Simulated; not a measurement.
All-electron atom: Cr3+ in [Ar] 3d1 4f2 (not the ground configuration).

Calculated with a radial shooting solver on a logarithmic mesh with Libxc functionals: Dirac Kohn-Sham, PBE, spin-unpolarised, spherical densities, point nucleus; open shells are shared between the two j in proportion to 2j + 1.

Energy parts (hartree):
part                       energy
total                 -1045.68237
kinetic                1058.19037
electron-nucleus      -2448.39062
Hartree                 390.96828
exchange-correlation    -46.45041

Orbitals (lengths in bohr, moments of r in powers of bohr; r(max) is where P^2 peaks):
orbital      occ.  eigenvalue (hartree)     <r^2>   r(max)   <1/r>
1s1/2           2             -218.6301  0.005433  0.04160   23.88
2s1/2           2             -27.16342    0.1013   0.2436   5.069
2p1/2           2             -23.45654   0.08192   0.1963   5.006
2p3/2           4             -23.13917   0.08360   0.1986   4.931
3s1/2           2              -5.07966    0.8507   0.7621   1.643
3p1/2           2              -4.01906    0.9247   0.7700   1.540
3p3/2           4              -3.97574    0.9386   0.7760   1.524
3d3/2         0.4              -2.30302     1.114   0.7386   1.300
3d5/2         0.6              -2.29777     1.119   0.7401   1.297
4s1/2           0              -1.43391     5.322    1.974  0.6226
4p1/2           0              -1.16164     6.573    2.184  0.5563
4p3/2           0              -1.15452     6.648    2.200  0.5524
4f5/2    0.857143              -0.49213     15.57    3.307  0.3106
4f7/2     1.14286              -0.49210     15.57    3.307  0.3106

The highest occupied level is 4f7/2 at -13.391 eV. The configuration is held as typed, so some empty levels lie below it. Summed over all electrons, <r^2> = 40.27 bohr^2, which gives a Langevin (diamagnetic) susceptibility term of -31.9 x 10^-6 cm^3/mol.

Time and hardware: the run behind this took 0.17 s of wall time on one thread (processor not recorded).
